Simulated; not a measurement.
**Molecular dynamics of H$_{5}$NO$_{3}$Si**

input.yaml

```yaml
crystal:
  periodic: [false, false, false]
  atoms:
    - { symbol: Si, position_ang: [-0.304543, -0.258077, -0.026833] }
    - { symbol: O, position_ang: [-0.339926, -0.486118, 1.654973] }
    - { symbol: H, position_ang: [-0.475111, 0.247077, 2.269594] }
    - { symbol: O, position_ang: [1.211026, 0.13601, -0.707918] }
    - { symbol: H, position_ang: [1.963965, -0.469393, -0.714592] }
    - { symbol: O, position_ang: [-1.187533, 1.154598, -0.372477] }
    - { symbol: H, position_ang: [-0.815635, 1.847023, -0.936391] }
    - { symbol: "N", position_ang: [-0.878115, -1.769636, -0.622306] }
    - { symbol: H, position_ang: [-1.342628, -2.41224, -0.002766] }
    - { symbol: H, position_ang: [-0.8679, -2.032645, -1.592284] }
basis:
  gaussian: { orbitals: "6-31G" }
hamiltonian:
  xc: pbe0
  dispersion: d4
md:
  timestep: 4.0
  n_steps: 40
  ensemble: nve
  temperature: 400.0
  initial_velocities: maxwell_boltzmann
  seed: 440764
```

Launched with:

```bash
$ dft run input.yaml --threads 1 --pin off --max-ram 2048MiB --backend cpu --events-out ev --progress --plain --runs-dir out
```

It starts from a relaxed structure.

Output, in part (warnings, step lines):

```
WARN: mean field -15527.83920282 eV, -570.6375655560 hartree, gradient 2.6e-10 eV, S^2 0.000000; 0 other end points of the search recorded, 0 dependent functions left out; starts or descents were cut at the limit of passes or no minimum was shown, so a lower state may exist
WARN: mean field -15524.37052974 eV, -570.5100941717 hartree, gradient 5.3e-6 eV, S^2 0.000000; 0 other end points of the search recorded, 0 dependent functions left out; starts or descents were cut at the limit of passes or no minimum was shown, so a lower state may exist
WARN: mean field -15522.41611610 eV, -570.4382707950 hartree, gradient 6.7e-6 eV, S^2 0.000000; 0 other end points of the search recorded, 0 dependent functions left out; starts or descents were cut at the limit of passes or no minimum was shown, so a lower state may exist
WARN: mean field -15521.15131315 eV, -570.3917901442 hartree, gradient 2.9e-6 eV, S^2 0.000000; 0 other end points of the search recorded, 0 dependent functions left out; starts or descents were cut at the limit of passes or no minimum was shown, so a lower state may exist
WARN: mean field -15520.33532835 eV, -570.3618032557 hartree, gradient 2.2e-6 eV, S^2 0.000000; 0 other end points of the search recorded, 0 dependent functions left out; starts or descents were cut at the limit of passes or no minimum was shown, so a lower state may exist
WARN: mean field -15519.90937291 eV, -570.3461496820 hartree, gradient 3.9e-6 eV, S^2 0.000000; 0 other end points of the search recorded, 0 dependent functions left out; starts or descents were cut at the limit of passes or no minimum was shown, so a lower state may exist
md step     0: t =     0.00 fs  T =   400.0 K  F+E_penalty+E_count = -15578.48914286 eV  E_kin = 0.413632 eV  conserved = -15578.07551086 eV  (25 SCF iters)
md step     5: t =    20.00 fs  T = 1414030916.0 K  F+E_penalty+E_count = -15535.31413360 eV  E_kin = 1462221.077536 eV  conserved = 1446685.76340198 eV  (2090 SCF iters)
md step     6: t =    24.00 fs  T = 1414026193.2 K  F+E_penalty+E_count = -15530.82235635 eV  E_kin = 1462216.193781 eV  conserved = 1446685.37142507 eV  (640 SCF iters)
md step     7: t =    28.00 fs  T = 1414024298.6 K  F+E_penalty+E_count = -15528.89936440 eV  E_kin = 1462214.234587 eV  conserved = 1446685.33522212 eV  (562 SCF iters)
md step     8: t =    32.00 fs  T = 1414024086.1 K  F+E_penalty+E_count = -15528.72431576 eV  E_kin = 1462214.014861 eV  conserved = 1446685.29054527 eV  (999 SCF iters)
md step     9: t =    36.00 fs  T = 1414024775.1 K  F+E_penalty+E_count = -15529.57508666 eV  E_kin = 1462214.727372 eV  conserved = 1446685.15228517 eV  (1046 SCF iters)
md step    10: t =    40.00 fs  T = 1414024153.4 K  F+E_penalty+E_count = -15529.16749586 eV  E_kin = 1462214.084423 eV  conserved = 1446684.91692673 eV  (1011 SCF iters)
md step    11: t =    44.00 fs  T = 1414023139.3 K  F+E_penalty+E_count = -15527.30834317 eV  E_kin = 1462213.035785 eV  conserved = 1446685.72744207 eV  (1192 SCF iters)
[... lines left out ...]
md step    34: t =   136.00 fs  T = 1414317279.0 K  F+E_penalty+E_count = -15519.39502082 eV  E_kin = 1462517.199745 eV  conserved = 1446997.80472405 eV  (783 SCF iters)
md step    35: t =   140.00 fs  T = 1414317191.4 K  F+E_penalty+E_count = -15519.30507331 eV  E_kin = 1462517.109158 eV  conserved = 1446997.80408419 eV  (678 SCF iters)
md step    36: t =   144.00 fs  T = 1414317125.3 K  F+E_penalty+E_count = -15519.23718523 eV  E_kin = 1462517.040834 eV  conserved = 1446997.80364830 eV  (597 SCF iters)
md step    37: t =   148.00 fs  T = 1414317075.2 K  F+E_penalty+E_count = -15519.18569947 eV  E_kin = 1462516.989026 eV  conserved = 1446997.80332610 eV  (646 SCF iters)
```

The steps, from the saved trajectory:

```csv
time (fs),T (K),potential energy less start (eV),conserved less start (meV/atom)
0,400,0.000,0.00
4,1018,0.754,139.28
8,352649,29.567,39382.09
12,1496988,27.598,157518.90
16,354846725,427.157,36736664.14
20,1414030916,43.175,146226383.89
24,1414026193,47.667,146226344.69
28,1414024299,49.590,146226341.07
32,1414024086,49.765,146226336.61
36,1414024775,48.914,146226322.78
40,1414024153,49.322,146226299.24
44,1414023139,51.181,146226380.30
48,1414024815,48.925,146226327.99
52,1414024115,49.915,146226354.57
56,1414023047,51.062,146226358.84
60,1414022624,51.500,146226358.91
64,1414022934,51.178,146226358.78
68,1414023906,50.143,146226355.77
72,1414024773,49.030,146226334.09
76,1414023305,50.738,146226353.09
80,1414023638,50.061,146226319.90
84,1414024661,49.082,146226327.82
88,1414023761,50.178,146226344.27
92,1414023089,50.905,146226347.48
96,1414023436,50.624,146226355.32
100,1414026093,47.970,146226364.59
104,1414109039,55.700,146235714.92
108,1414322160,54.100,146257593.39
112,1414320260,56.055,146257592.43
116,1414319022,57.321,146257590.97
120,1414318239,58.139,146257591.81
124,1414317799,58.567,146257589.03
128,1414317558,58.809,146257588.34
132,1414317396,58.974,146257588.13
136,1414317279,59.094,146257588.02
140,1414317191,59.184,146257587.96
144,1414317125,59.252,146257587.92
148,1414317075,59.303,146257587.88
```

The run was cut off at its time limit. The conserved energy changed by up to 1.5e+08 meV per atom, so the integration failed: the time step of 4 fs is too long for the fastest motions that this run met, and the later frames carry no physical meaning.

Parted: Si1–O2 1.70 → 5.12 Å, Si1–O4 1.71 → 1351.43 Å, Si1–O6 1.70 → 46.06 Å, Si1–N8 1.72 → 16.50 Å, O2–H3 0.97 → 76.80 Å, O4–H5 0.97 → 22757.90 Å. It ends as H + H + H + H + H + N + O + O + O + Si. Pairs count as bonded within 1.25 times the sum of covalent radii (0.12 Å more for H–H).

Last frame:

```xyz
10
Properties=species:S:1:pos:R:3
Si 4.066 -3.374 -0.722
O 0.211 -6.098 -2.713
H 13.127 53.524 43.934
O 618.498 769.911 -923.143
H -9752.763 -12179.983 14654.385
O -18.483 -19.425 36.092
H 47.273 451.610 -504.714
N 10.134 2.902 -14.727
H -202.787 -164.373 129.280
H 86.985 56.148 22.990
```

Time of the run: 22 min on 1 thread of Arm Neoverse V2, with other jobs on the host, peak memory 0.16 GiB.
